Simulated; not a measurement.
Hs IX, 100 electrons, occupied as [Rn] 5f13 6d1 (not the ground configuration).

Method: scalar-relativistic Kohn-Sham, BLYP, spin-polarised, spherical densities, finite nucleus; open shells are filled with parallel spins first (spin-orbit coupling, left out, can overturn this in heavy ions); Fermi nuclear charge, rms radius 5.97 fm (estimated from 0.836 A^(1/3) + 0.57 fm); computed with a radial shooting solver on a logarithmic mesh with Libxc functionals.

Energy parts (Ry):
total: -85021.9856
kinetic: 109207.0581
electron-nucleus: -222764.9244
Hartree: 29803.1845
exchange-correlation: -1267.3038

Orbitals (lengths in bohr, moments of r in powers of bohr; <r^-3> diverges for s and p1/2; r(max) is where P^2 peaks):
orbital	occ.	eigenvalue (Ry)	<r>	<r^-3>	r(max)
1s up	1	-12807.38	0.01051	-	0.005804
1s down	1	-12807.38	0.01051	-	0.005804
2s up	1	-2567.770	0.04408	-	0.03682
2s down	1	-2567.765	0.04408	-	0.03682
2p up	3	-1980.593	0.04358	97460	0.03347
2p down	3	-1980.589	0.04358	97460	0.03347
3s up	1	-686.9808	0.1147	-	0.1060
3s down	1	-686.9623	0.1147	-	0.1060
3p up	3	-529.3964	0.1231	25240	0.1133
3p down	3	-529.3761	0.1231	25240	0.1133
3d up	5	-426.0159	0.1133	2338	0.09359
3d down	5	-425.9981	0.1133	2338	0.09359
4s up	1	-197.8011	0.2449	-	0.2348
4s down	1	-197.7870	0.2449	-	0.2348
4p up	3	-146.7132	0.2719	7204	0.2597
4p down	3	-146.7016	0.2719	7203	0.2597
4d up	5	-107.3348	0.2808	625.9	0.2623
4d down	5	-107.3214	0.2807	625.9	0.2623
4f up	7	-69.65848	0.2678	146.5	0.2219
4f down	7	-69.63905	0.2678	146.5	0.2219
5s up	1	-55.35439	0.4870	-	0.4704
5s down	1	-55.30077	0.4869	-	0.4703
5p up	3	-38.51901	0.5590	2000	0.5342
5p down	3	-38.45558	0.5589	2002	0.5341
5d up	5	-24.41669	0.6338	151.6	0.5893
5d down	5	-24.34927	0.6337	151.6	0.5891
5f up	7	-11.40396	0.7772	24.56	0.6644
5f down	6	-11.33227	0.7767	24.59	0.6643
6s up	1	-15.73563	1.002	-	0.9440
6s down	1	-15.66208	1.001	-	0.9436
6p up	3	-11.19622	1.215	411.8	1.130
6p down	3	-11.11294	1.214	413.2	1.129
6d up	1	-7.39096	1.534	24.33	1.401
6d down	0	-7.30638	1.539	24.25	1.401

The highest occupied level is 6d up at -100.56 eV. Summed over all electrons, <r^2> = 34.00 bohr^2, which gives a Langevin (diamagnetic) susceptibility term of -26.9 x 10^-6 cm^3/mol. Spin moment in Bohr magnetons: 2. The spin density at the nucleus is -60.22 e/bohr^3 (1s -0.30, 2s -5.63, 3s -13.57, 4s 15.86, 5s -36.71, 6s -19.87). The electron density at the nucleus is 2.822e+07 e/bohr^3 (large components only).

Cost: the calculation behind this took 0.97 s on one thread (processor not recorded).
